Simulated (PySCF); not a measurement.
Structure problem from calculated spectra and properties.

Formula: C4H3F3O2.

- Dipole: 1.76 D [PBE0/pcSseg-1]
- 1H NMR: chemical shifts (computed TMS as zero) by class: 4.10 (3 H) ppm [GIAO PBE0/pcSseg-1]
- 13C NMR: chemical shifts (computed TMS as zero) by class: 172.0 (1 C), 166.3 (1 C), 131.7 (1 C), 54.5 (1 C) ppm [GIAO PBE0/pcSseg-1]
- NMR, other nuclei: isotropic shieldings of nuclei other than C and H, by class: -80 (1 O), 149 (1 O), 254 (1 F), 266 (1 F), 374 (1 F) ppm [GIAO PBE0/pcSseg-1]
- Rotational structure: rotational constants A, B, C: 3.326, 1.040, 0.796 GHz [GFN2-xTB]

Electronic properties: PySCF, gas phase, density fitting. Levels stand in brackets. One conformer (not necessarily the lowest) at the GFN2-xTB geometry, without solvent, vibrations or thermal averaging. NMR values are class means; diastereotopic atoms form classes of their own.

Question: Give a SMILES that accounts for the data.

Answer: Numbering: `[CH3:1][O:2][C:3](=[O:4])[C:5]([F:6])=[C:7]([F:8])[F:9]`. Its formula, C4H3F3O2, gives 2 degrees of unsaturation: 0 rings and 2 π bonds in the structure found. 4 carbons fall into 4 classes; from least to most shielded: =CF2 carbon [C7] (172.0 ppm), ester carbonyl carbon [C3] (166.3 ppm), vinylic C–F carbon [C5] (131.7 ppm), methoxy carbon [C1] (54.5 ppm). All hydrogens form one class (4.10 ppm): methyl hydrogen. The other shieldings belong to: -80 ppm, ester carbonyl oxygen [O4]; 149 ppm, ester single-bonded oxygen [O2]; 254 ppm, vinyl fluorine [F8]; 266 ppm, vinyl fluorine [F9]; 374 ppm, vinyl fluorine [F6]. The optimised geometry has point group Cs and is an asymmetric top. Structure: `COC(=O)C(F)=C(F)F`. Computed isomers that give other values at the same levels: `C=C(C=O)OC(F)(F)F` (13C chemical shifts (computed TMS as zero) by class: 189.8 (1 C), 156.6 (1 C), 130.3 (1 C), 111.6 (1 C) ppm); `O=C1OC[C@H]1C(F)(F)F` (13C chemical shifts (computed TMS as zero) by class: 164.3 (1 C), 132.4 (1 C), 61.6 (1 C), 60.6 (1 C) ppm); `O=C1CO[C@@]1(F)C(F)F` (rotational constant A: 2.170 GHz; this holds for the one conformer computed). The assignments are read from this structure; whether some other isomer fits the data as well wasn't checked.

Conformer computed: `[CH3:1][O:2][C:3](=[O:4])[C:5]([F:6])=[C:7]([F:8])[F:9]`: C1–O2–C3–O4 0°, O2–C3–C5–F6 0°.

Cost: 4 timed runs behind this (inputs of 12 atoms) took 16 to 61 s of wall time each, on one thread of Arm Neoverse V1 or Intel Xeon at 2.5 GHz (where recorded). Some hosts were shared, so the times are rough.
